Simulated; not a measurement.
Reactions of CH9NOSi2 (`CO[SiH](N)[SiH3]`).

Computed with an electronic-structure code on PBE0-D4/def2-TZVP structures; ΔE is electronic, products minus reactants. CCSD(T)/CBS adds triple-zeta CCSD(T) − MP2 to the extrapolated MP2 energy (def2 sets, frozen cores). This one scheme is used for every species. Functionals use def2-TZVPP. Elements past krypton have def2 core potentials. For In outer-core shells are correlated without core-valence functions, which leaves a few kJ/mol of doubt a bond. Scalar relativity is left out up to krypton. One conformer a species, not always the lowest.

```tsv
reaction	ωB97X-V (kcal/mol)	MP2/CBS(def2) (kcal/mol)	PBE-D4 (kcal/mol)
`CO[SiH](N)[SiH3]` + `OCS` → `[SiH3]OCS` + `CO[SiH2]N`	-22.2	-24.9	-16.9
`CO[SiH](N)[SiH3]` + `BN` → `BN[SiH3]` + `CO[SiH2]N`	-9.9	-12.8	-5.0
`CO[SiH](N)[SiH3]` + `[NH2][InH][OH]` → `[OH][InH][NH][SiH3]` + `CO[SiH2]N`	-15.3	-18.4	-10.3
`CO[SiH](N)[SiH3]` + `OB(O)O` → `OB(O)O[SiH3]` + `CO[SiH2]N`	-22.3	-24.9	-16.2
`CO[SiH](N)[SiH3]` + `C[CH2][Zn][F]` → `CC[SiH](N)[SiH3]` + `C[O][Zn][F]`	18.0	18.4	18.5
`CO[SiH](N)[SiH3]` + `CC#CNC` → `CN[SiH](N)[SiH3]` + `CC#COC`	19.8	20.8	18.9
`CO[SiH](N)[SiH3]` + NH₃ → `N[SiH](N)[SiH3]` + CH₃OH	12.0	11.9	11.2
`CO[SiH](N)[SiH3]` + `CB(O)C=O` → `O=CB(O)[SiH3]` + `CO[SiH](C)N`	5.4	4.8	6.6
```

**Question.** Give the CCSD(T)/CBS values in the same order. (Best estimate.)

**Answer.** The program gave: -22.8, -11.0, -16.5, -23.1, 17.6, 20.0, 11.9, 4.9 kcal/mol.

Largest T1 diagnostic: 0.017, for `C[O][Zn][F]`.

Wall times of runs on species here (4 to 16 atoms): PBE-D4/def2-TZVPP single point (22 runs), 0.7 to 8 s each on 2 to 4 threads, plus one NVIDIA H100 GPU for 4 of the runs; PBE0-D4/def2-TZVP vibrational analysis (14 runs), 7.5 s to 3 min each on 2 to 4 threads, plus one NVIDIA H100 GPU for one of the runs. They ran on various AMD EPYC, Arm Neoverse and Intel Xeon processors (where recorded). Some hosts and some GPUs were shared, so the times are rough. The program was a development build.
